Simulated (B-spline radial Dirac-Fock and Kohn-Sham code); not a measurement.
**Ionisation of each subshell: Db**

System: neutral dubnium, [Rn] 5f14 6d5 (not the ground configuration); nuclear rms radius 5.9599 fm (A = 268).

Level of theory: Dirac-Fock energy differences between relaxed states, corrected for Breit and QED terms; a B-spline atomic structure program. Electron correlation is not included. Energies are counted from the vacuum level.

All terms are in eV, carry their sign (relaxation lowers the binding energy) and add up to the binding energy; ⟨r⟩ is the mean radius of the orbital in the initial state.

| subshell | −ε (Koopmans) | relaxation | Gaunt | retardation | self-energy | vacuum polarisation | binding energy | ⟨r⟩ (bohr) |
| --- | --- | --- | --- | --- | --- | --- | --- | --- |
| 1s | 162037.6 | -124.08 | -854.75 | 83.20 | -600.33 | 186.03 | 160727.6 | 0.011 |
| 2s | 32142.3 | -75.81 | -112.76 | 9.34 | -108.65 | 33.41 | 31887.8 | 0.045 |
| 2p1/2 | 31136.0 | -82.91 | -187.28 | 15.23 | -18.24 | 6.49 | 30869.3 | 0.036 |
| 2p3/2 | 23558.2 | -73.35 | -108.35 | 27.99 | -10.07 | -0.89 | 23393.6 | 0.048 |
| 3s | 8544.0 | -45.81 | -23.89 | 2.14 | -25.45 | 8.01 | 8459.0 | 0.119 |
| 3p1/2 | 8077.7 | -47.87 | -38.78 | 2.45 | -5.01 | 1.74 | 7990.2 | 0.111 |
| 3p3/2 | 6258.3 | -42.58 | -21.83 | 5.95 | -2.89 | -0.28 | 6196.7 | 0.133 |
| 3d3/2 | 5544.3 | -46.90 | -16.93 | 1.77 | 1.34 | -0.32 | 5483.3 | 0.114 |
| 3d5/2 | 5211.6 | -45.31 | -12.02 | 1.92 | 0.55 | -0.29 | 5156.4 | 0.120 |
| 4s | 2393.7 | -24.91 | -6.00 | 0.55 | -7.13 | 2.26 | 2358.5 | 0.257 |
| 4p1/2 | 2172.6 | -25.28 | -9.77 | 0.57 | -1.30 | 0.49 | 2137.3 | 0.253 |
| 4p3/2 | 1662.8 | -22.46 | -4.92 | 1.52 | -0.73 | -0.09 | 1636.1 | 0.293 |
| 4d3/2 | 1318.4 | -23.05 | -3.12 | 0.27 | 0.40 | -0.10 | 1292.8 | 0.285 |
| 4d5/2 | 1230.4 | -22.29 | -1.89 | 0.32 | 0.19 | -0.09 | 1206.6 | 0.297 |
| 4f5/2 | 777.4 | -23.71 | -0.30 | -0.12 | 0.39 | -0.07 | 753.6 | 0.277 |
| 4f7/2 | 752.5 | -23.30 | 0.27 | -0.10 | 0.30 | -0.07 | 729.6 | 0.283 |
| 5s | 591.8 | -12.87 | -1.49 | 0.13 | -1.98 | 0.63 | 576.2 | 0.520 |
| 5p1/2 | 495.9 | -12.55 | -2.37 | 0.12 | -0.33 | 0.13 | 480.8 | 0.533 |
| 5p3/2 | 359.5 | -10.80 | -1.04 | 0.37 | -0.17 | -0.03 | 347.8 | 0.613 |
| 5d3/2 | 217.8 | -9.99 | -0.47 | 0.03 | 0.11 | -0.03 | 207.5 | 0.663 |
| 5d5/2 | 197.3 | -9.50 | -0.19 | 0.05 | 0.06 | -0.02 | 187.7 | 0.690 |
| 5f5/2 | 34.07 | -7.40 | 0.15 | -0.04 | 0.06 | -0.01 | 26.83 | 0.882 |
| 5f7/2 | 30.47 | -7.14 | 0.23 | -0.04 | 0.05 | -0.01 | 23.56 | 0.908 |
| 6s | 95.92 | -5.01 | -0.27 | 0.02 | -0.44 | 0.14 | 90.36 | 1.131 |
| 6p1/2 | 63.30 | -4.45 | -0.39 | 0.01 | -0.07 | 0.03 | ? | 1.233 |
| 6p3/2 | 38.49 | -3.23 | -0.12 | 0.05 | -0.02 | -0.01 | 35.16 | 1.500 |
| 6d | 4.85 | -1.15 | 0.00 | 0.00 | 0.00 | 0.00 | 3.71 | 2.837 |

Task: Which binding energy belongs in the row of 6p1/2?

Result: 58.44 eV, the sum of the terms in that row (to rounding).

For the deepest level, K (1s), the Breit terms make up -0.480 % of the binding energy, QED -0.258 % and orbital relaxation -0.077 %.

Spin-orbit splittings: 2p 7475.7 eV, 3p 1793.6 eV, 3d 326.9 eV, 4p 501.3 eV, 4d 86.20 eV, 4f 23.95 eV, 5p 133.0 eV, 5d 19.76 eV.

Values without a named source are computed, but for edge energies of neutral atoms, which are taken from tables.
